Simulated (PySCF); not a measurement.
# Peak assignment

Structure with atom numbers: `[F:1][C:2]([F:3])([F:4])[CH2:5][O:6][SiH2:7][SiH3:8]`. Hydrogens are named by the atom that carries them.

[PySCF 2.14: shielding tensors at PBE0/pcSseg-1 (GIAO); geometry: GFN2-xTB; averaged over atoms made equivalent by symmetry, fast rotation or ring inversion; relativity neglected; one conformer; no solvent model]

Chemical shifts δ = σref − σ; TMS for ¹³C (σ = 186.93 ppm), ¹H (σ = 31.72 ppm), all at this level.

(1) Assign these signals to the numbered atoms. ¹³C{¹H} NMR (computed): δ 134.2, 69.4.

(2) Assign these signals to the numbered atoms. ¹H NMR (400 MHz, computed): δ 5.43 (q, 2H), 4.06 (m, 2H), 3.46 (t, 3H).

Answers

(1) 
| δ (ppm) | atoms | environment | reason |
| --- | --- | --- | --- |
| 134.2 | C2 | CF3 carbon | 3 electronegative neighbours deshield it |
| 69.4 | C5 | sp3 CH2 bonded to O | the inductive effect lowers its shielding |

(2) 
5.43 → H(Si7), hydrogen on a silicon bonded to O, Si
4.06 → H(C5), hydrogen on an sp3 CH2 bonded to O: its carbon carries O, hence the downfield position
3.46 → H(Si8), hydrogen on a silicon bonded to Si

Splittings by ¹⁹F in the carbon and heteronuclear signals aren't shown, as no couplings were computed. Shifts are as computed. Against solution values, carbons near 30 ppm lie about +3 ppm off and those near 130 ppm about +5 ppm. Of 1211 compounds with measured shifts, 218 miss one by over three times the rms of a fit or turn the order of signals round; such compounds aren't used in these exercises. No couplings were computed; multiplicities are counted from neighbouring protons, with m where these are inequivalent, close in shift, in a saturated or five-membered ring or joined by F or P, and br s for small geminal =CH2 splittings.

Cost: the PBE0/pcSseg-1 NMR shielding run behind this (15 atoms in its input) took 48 s of wall time on one thread of Arm Neoverse N1, with a peak memory of 0.82 GiB. The host was shared with other jobs, which can slow a run.
